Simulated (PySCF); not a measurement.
di-tert-butyl telluride (C8H18Te), SMILES CC(C)(C)[Te]C(C)(C)C.

The structure is a stationary point at B3LYP-D3(BJ)/def2-SVP. The def2 effective core potentials stand for the cores of Te; spin–orbit coupling is left out.

Computed with M06-2X/def2-SVP run with PySCF.

Symmetry labels are those of the subgroup C2 that the program uses (full group C2).

Computed valence orbital energies around the gap with their symmetry:
| orbital | symmetry | energy (eV) |
|---|---|---|
| HOMO−7 | A | -11.68 |
| HOMO−6 | A | -11.02 |
| HOMO−5 | B | -10.86 |
| HOMO−4 | A | -10.77 |
| HOMO−3 | B | -10.63 |
| HOMO−2 | B | -8.64 |
| HOMO−1 | A | -8.23 |
| HOMO | B | -6.56 |
| LUMO | B | 0.67 |
| LUMO+1 | A | 1.05 |
| LUMO+2 | A | 2.18 |
| LUMO+3 | B | 3.00 |
